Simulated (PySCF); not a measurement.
Identify the unknown among the candidates.

All candidates are C5H10Cl2OSi2.

- 13C NMR: chemical shifts (computed TMS as zero) by class: 87.1 (1 C), 86.3 (1 C), 56.5 (1 C), 40.2 (1 C), 37.1 (1 C) ppm [GIAO PBE0/pcSseg-1]
- Rotational structure: rotational constants A, B, C: 0.961, 0.419, 0.361 GHz [GFN2-xTB]
- Dipole: 1.83 D [PBE0/pcSseg-1]
- 1H NMR: chemical shifts (computed TMS as zero) by class: 5.66 (1 H), 4.25 (1 H), 4.12 (1 H), 4.12 (1 H), 4.03 (3 H), 3.36 (1 H), 3.30 (1 H), 2.31 (1 H) ppm [GIAO PBE0/pcSseg-1]
- NMR, other nuclei: isotropic shieldings of nuclei other than C and H, by class: 333 (1 O), 358 (1 Si), 414 (1 Si), 756 (1 Cl), 900 (1 Cl) ppm [GIAO PBE0/pcSseg-1]

The electronic properties come from PySCF, for the isolated species, density fitting. Levels stand in brackets. Geometry: GFN2-xTB, one conformer, isolated molecule. NMR classes are plain means over equivalent atoms (diastereotopic ones count apart unless rotation or inversion swaps them), as if these changed places fast.

**Question.** Which candidate is it?
A. `OCCC1=C(C(Cl)Cl)[SiH2][SiH2]1`
B. `C#C[C@@H](Cl)[Si@@H](OC)[SiH2]CCl`
C. `C#C[C@@H](Cl)[SiH2][Si@H](CCl)OC`

**Answer.** C. It is `C#C[C@@H](Cl)[SiH2][Si@H](CCl)OC`. Numbering: `[CH:1]#[C:2][C@@H:3]([Cl:4])[SiH2:5][Si@H:6]([CH2:7][Cl:8])[O:9][CH3:10]`. Its formula, C5H10Cl2OSi2, gives 2 degrees of unsaturation: 0 rings and 2 π bonds in the structure found. 5 carbons fall into 5 classes; from least to most shielded: alkyne carbon [C2] (87.1 ppm), terminal alkyne carbon [C1] (86.3 ppm), methoxy carbon [C10] (56.5 ppm), sp3 C–Cl carbon [C7] (40.2 ppm), sp3 C–Cl carbon [C3] (37.1 ppm). Hydrogen classes from least to most shielded: 1 H on an oxygen-bound silicon, Si6 (5.66 ppm), 1 H on an SiH2 silicon, Si5 (4.25 ppm), 1 H on an sp3 C–Cl carbon, C3 (4.12 ppm), 1 H on an SiH2 silicon, Si5 (4.12 ppm), 3 H on a methoxy carbon, C10 (4.03 ppm, a mean of values up to 0.7 ppm apart in this geometry), 1 H on an sp3 C–Cl carbon, C7 (3.36 ppm), 1 H on an sp3 C–Cl carbon, C7 (3.30 ppm), 1 H on a terminal alkyne carbon, C1 (2.31 ppm). The other shieldings belong to: 333 ppm, silyl ether oxygen [O9]; 358 ppm, oxygen-bound silicon [Si6]; 414 ppm, SiH2 silicon [Si5]; 756 ppm, alkyl chlorine [Cl4]; 900 ppm, alkyl chlorine [Cl8]. The optimised geometry has point group C1 and is an asymmetric top.

The others, at the same levels:
- `OCCC1=C(C(Cl)Cl)[SiH2][SiH2]1` fails: its computed 13C shifts are 183.4 (1 C), 164.7 (1 C), 81.3 (1 C), 64.9 (1 C), 37.9 (1 C) ppm, 1H shifts are 6.25 (1 H), 4.81 (2 H), 4.75 (2 H), 4.13 (2 H), 3.18 (2 H), 0.78 (1 H) ppm and rotational constant A is 0.894 GHz (against 0.961 GHz).
- `C#C[C@@H](Cl)[Si@@H](OC)[SiH2]CCl` fails: its computed 13C shifts are 87.4 (1 C), 86.6 (1 C), 57.1 (1 C), 43.9 (1 C), 30.0 (1 C) ppm, 1H shifts are 5.29 (1 H), 4.05 (3 H), 3.97 (1 H), 3.94 (1 H), 3.65 (1 H), 3.44 (1 H), 3.21 (1 H), 2.43 (1 H) ppm and rotational constant A is 1.188 GHz (against 0.961 GHz).

Each candidate is one conformer, not necessarily the lowest. Dipoles, sizes and rotational constants follow the conformer. The torsions of the flexible species, by atom-mapped SMILES:
- `[CH:1]#[C:2][C@@H:3]([Cl:4])[SiH2:5][Si@H:6]([CH2:7][Cl:8])[O:9][CH3:10]`: C2–C3–Si5–Si6 -56°, C3–Si5–Si6–C7 -58°, Si5–Si6–C7–Cl8 -175°, Si5–Si6–O9–C10 180°
- `[OH:1][CH2:2][CH2:3][C:4]1=[C:5]([CH:6]([Cl:7])[Cl:8])[SiH2:9][SiH2:10]1`: O1–C2–C3–C4 -55°, C2–C3–C4–C5 -153°, C4–C5–C6–Cl7 65°, H–O1–C2–C3 173°
- `[CH:1]#[C:2][C@@H:3]([Cl:4])[Si@@H:5]([O:6][CH3:7])[SiH2:8][CH2:9][Cl:10]`: C2–C3–Si5–O6 -51°, C3–Si5–O6–C7 -52°, C3–Si5–Si8–C9 -65°, Si5–Si8–C9–Cl10 176°

Run times: 3 timed runs behind this (PBE0/pcSseg-1 NMR shielding; inputs of 20 atoms) needed 2 to 2.1 min of wall time each, on one thread of Arm Neoverse N1. The hosts were shared, so the times are rough.
